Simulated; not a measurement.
Results of a calculation; reference values are marked as such.
Q: All-electron atom: Es in [Rn] 5f11 7s2. Level of theory: Dirac Kohn-Sham, LDA (Slater exchange, Perdew-Wang correlation), spin-unpolarised, spherical densities, finite nucleus; open shells fill j = l - 1/2 first; Fermi nuclear charge, rms radius 5.85 fm (estimated from 0.836 A^(1/3) + 0.57 fm) (a radial shooting solver on a logarithmic mesh with Libxc functionals). Some entries of the table are withheld. Estimate them.

orbital  occ.  eigenvalue (hartree)  <r^2> (bohr^2)  <1/r> (bohr^-1)
1s1/2       2             -5089.324       0.0002118            140.4
2s1/2       2             -978.0807        0.003079            36.15
2p1/2       2             -947.2551        0.002078            36.22
2p3/2       4             -743.5470        0.003234            24.82
3s1/2       2                   (1)         0.01999            13.03
3p1/2       2             -238.0442         0.01777            12.97
3p3/2       4             -190.2173         0.02381            9.936
3d3/2       4             -167.2671         0.01769            9.844
3d5/2       6             -157.9974         0.01927            9.283
4s1/2       2             -66.90765         0.09130            5.596
4p1/2       2             -60.17553         0.09004            5.494
4p3/2       4             -47.24289          0.1160            4.452
4d3/2       4             -36.54433             (2)            4.281
4d5/2       6             -34.23458             (3)            4.083
4f5/2       6             -20.12253          0.1101              (4)
4f7/2       8             -19.48500          0.1138              (5)
5s1/2       2             -15.29001          0.3743            2.541
5p1/2       2             -12.51402          0.3991            2.431
5p3/2       4              -9.17448          0.5156            2.031
5d3/2       4              -5.09869          0.6269            1.811
5d5/2       6              -4.60394          0.6754            1.731
6s1/2       2              -2.12285           1.836            1.052
6p1/2       2              -1.30263           2.312           0.9304
6p3/2       4              -0.79615           3.366           0.7503
5f5/2       6              -0.20048           1.648              (6)
7s1/2       2              -0.15494           16.88           0.3253
5f7/2       5              -0.13514           1.840              (7)

A: 
(1) 3s1/2 eigenvalue (hartree): -252.5012
(2) 4d3/2 <r^2> (bohr^2): 0.1131
(3) 4d5/2 <r^2> (bohr^2): 0.1211
(4) 4f5/2 <1/r> (bohr^-1): 3.843
(5) 4f7/2 <1/r> (bohr^-1): 3.769
(6) 5f5/2 <1/r> (bohr^-1): 1.188
(7) 5f7/2 <1/r> (bohr^-1): 1.144

Time and hardware: the run behind this took 0.19 s of wall time on one thread (processor not recorded).
